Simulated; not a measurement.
Fe3+, configuration [Ne] 3p6 3d5 4d2 (not the ground configuration). All-electron calculation, scalar-relativistic Kohn-Sham, r2SCAN, spin-polarised, spherical densities, finite nucleus; open shells are filled with parallel spins first; meta-GGA in the generalised Kohn-Sham scheme; Fermi nuclear charge, rms radius 3.7377 fm. Program: a radial shooting solver on a logarithmic mesh with Libxc functionals.

Local quantities along the radius. ELF = 1/(1 + alpha^2) is the electron localisation function; alpha = (tau - tau_W)/tau_unif compares the Pauli kinetic energy density with that of the uniform gas (summed over spins). tau is taken from the large components.

r (bohr),ELF,alpha
0.002541,1.000,0.01686
0.003309,1.000,0.01739
0.004343,1.000,0.01838
0.005701,1.000,0.01998
0.007423,1.000,0.02240
0.009744,0.999,0.02629
0.01279,0.999,0.03259
0.01665,0.998,0.04291
0.02186,0.996,0.06221
0.02869,0.990,0.1009
0.03766,0.966,0.1868
0.04904,0.870,0.3858
0.06437,0.578,0.8550
0.08449,0.310,1.493
0.11,0.341,1.390
0.1444,0.610,0.7995
0.1895,0.792,0.5123
0.2468,0.784,0.5246
0.324,0.479,1.043
0.4252,0.212,1.928
0.5537,0.436,1.136
0.7268,0.682,0.6832
0.954,0.667,0.7072
1.242,0.414,1.190
1.63,0.070,3.638
2.14,0.072,3.593
2.787,0.183,2.116
3.658,0.151,2.367
4.801,0.042,4.756
6.252,0.003,17.75
8.206,0.000,155.0

On this mesh the ELF has minima near r = 0.096, 0.43, 1.9 bohr, which separate the shells, and maxima near 0.22 (0.81), 0.83 (0.70), 3.2 (0.19).

Self-consistent cycle (total energy in hartree, residual of the potential): 1: -1259.318816, 4e+00; 2: -1260.795181, 2e+00; 3: -1261.384429, 3e-01; 4: -1261.393214, 7e-02; 5: -1261.394354, 4e-03; 6: -1261.394361, 9e-04; 7: -1261.394363, 1e-04; 8: -1261.394363, 6e-05; 9: -1261.394363, 3e-05; 10: -1261.394363, 1e-05; 11: -1261.394363, 9e-07.

Time and hardware: the run behind this took 0.17 s on one thread (processor not recorded).
